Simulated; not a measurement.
U3+, 89 electrons, occupied as [Rn] 5f3. All-electron calculation, Dirac Kohn-Sham, BLYP, spin-unpolarised, spherical densities, finite nucleus; open shells are shared between the two j in proportion to 2j + 1; Fermi nuclear charge, rms radius 5.8571 fm. Program: a radial shooting solver on a logarithmic mesh with Libxc functionals.

Normalised radial functions P(r) = r R(r) (large component), r in bohr:

```
   r/bohr * 5d5/2, o 6p3/2, + 5f7/2 (the largest magnitude, 1.22, reaches the edge; | marks zero, & curves that meet)
 0.001318                             &
 0.001535                             &
 0.001772                             &
 0.002063                             &
 0.002383                             &
 0.002774                             &
 0.003204                             &
   0.0037                             &
 0.004307                             &
 0.004974                             &
 0.005791                             &o
 0.006688                             &o
 0.007723                             &o
 0.008991                             &o
  0.01038                             &o
  0.01209                             & o
  0.01396                             & o
  0.01612                             +*o
  0.01877                             +* o
  0.02168                             +* o
  0.02524                             + *o
  0.02914                             +  *o
  0.03393                             +   &
  0.03918                             +  o *
  0.04525                             +  o  *
  0.05268                             |+o    *
  0.06084                             o+       *
  0.07083                            o|+        *
   0.0818                          o  | +        *
  0.09447                         o   |  +      *
     0.11                        o    |   +    *
    0.127                        o    |    + *
   0.1479                          o  | *    +
   0.1708                          *  o       +
   0.1988                     *       |  o     +
   0.2296                *            |    o    +
   0.2651              *              |      o +
   0.3087               *             |     o +
   0.3565                   *         |   o+
    0.415                          * o| +
   0.4793                       o   + |     *
   0.5535                    o +      |              *
   0.6444                 + o         |                      *
   0.7442              +      o       |                          *
   0.8663           +               o |                          *
        1          +                  |   o                   *
    1.155          +                  |          o       *
    1.345           +                 |             *  o
    1.553             +               |        *         o
    1.808               +             |    *             o
    2.089                  +          | *              o
    2.431                     +       |*           o
    2.808                       +     *        o
    3.243                         +   *     o
    3.775                          +  *  o
     4.36                            +*o
    5.076                            +&
    5.862                             &
```

5d5/2: eigenvalue -117.57 eV, 2 radial nodes at r = 0.159, 0.433 bohr, <r> = 0.896 bohr, 90 % of the charge inside 1.31 bohr. 6p3/2: eigenvalue -42.947 eV, 4 radial nodes at r = 0.0623, 0.175, 0.402, 0.914 bohr, <r> = 1.85 bohr, 90 % of the charge inside 2.65 bohr. 5f7/2: eigenvalue -24.950 eV, 1 radial node at r = 0.442 bohr, <r> = 1.44 bohr, 90 % of the charge inside 2.32 bohr.

Cost: the calculation behind this took 0.25 s of wall time on one thread (processor not recorded).
